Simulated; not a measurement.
A structure relaxed at PBE0-D4/def2-TZVP, charge 0, multiplicity 1:

```xyz
10

Cl    1.1697   -2.8124   -0.4679
Si   -0.4031   -1.5319   -0.8594
B    -0.0304    0.2143    0.0065
C     0.4054    1.1317    1.2059
N    -0.0145    1.5505   -0.1263
H    -1.6351   -2.1459   -0.3015
H    -0.5396   -1.4462   -2.3351
H     1.4571    1.2654    1.4527
H    -0.2759    1.3488    2.0269
H    -0.1335    2.4256   -0.6019
```

Question: Give its formula and SMILES.

Answer: CH5BClNSi, `Cl[SiH2]B1CN1`.

Question: Summarise the bond lengths by kind.

Answer: 1 × Cl–Si 2.066 Å; 1 × B–Si 1.984 Å; 2 × H–Si 1.484 to 1.485 Å; 1 × B–C 1.572 Å; 1 × B–N 1.343 Å; 1 × C–N 1.458 Å; 2 × C–H 1.089 Å; 1 × H–N 1.003 Å.

All numbers were calculated with an electronic-structure code.

Wall-clock time of a run on this molecule: PBE0-D4/def2-TZVP vibrational analysis, 2.3 min. It ran on 4 threads (processor not recorded). Development build of the program.
